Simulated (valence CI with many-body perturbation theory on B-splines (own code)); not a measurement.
## Th L in brief

Computed by valence CI with perturbative core correlation (CI+MBPT): five valence electrons over a frozen Dirac-Fock core [Kr], radial functions for each j: 7 s, 7 p, 8 d, 6 f, 4 g, 1 h, with the one-electron correlation potential Σ1, the two-electron term Σ2, the three-electron term Σ3, Breit, model QED; selected CI, second order for the rest (own B-spline code, finite nucleus).

No measured spectrum was set against this ion. As an estimate, large intervals hold to a few tenths of a per cent, small ones and those within an open d or f shell to about a per cent. The list stops below the first excitations out of the core. Only levels of the ground parity were solved; by the run's estimate the other parity begins above the list, which can be wrong where configurations are misplaced.

Levels are named by their leading jj configuration (3d3/2^4 stands for four electrons in 3d with j = 3/2), which in mixed levels can hold well under half, so a name can repeat and another be missing.

Rates and lifetimes use the calculated energies. Strong lines usually hold to 10 to 20 %, long lifetimes can be off by a factor of two.

(1) What is the ground level?

(2) What is the ionisation energy?

(3) How well does LS coupling describe the low levels?

Answers

(1) (4d3/2^4 4d5/2) J=5/2, composition 27 % 4d⁵ ²D + 23 % 4d⁵ ⁴P + 19 % 4d⁵ ²F, g = 1.251.

(2) 2739.1 eV; NIST lists 2737 ± 4 eV (theoretical).

(3) Among the lowest 20 levels the leading LS term, summed over configurations, holds 49 % on average. For single configurations the figures are 49 % in LS and 98 % in jj coupling. Terms mix most in the J = 5/2 level at 0 cm⁻¹, where the leading one holds 27 %.

The calculation behind this took 4 min of wall time on one thread of Arm Neoverse V1. The host was shared, so the time is rough.
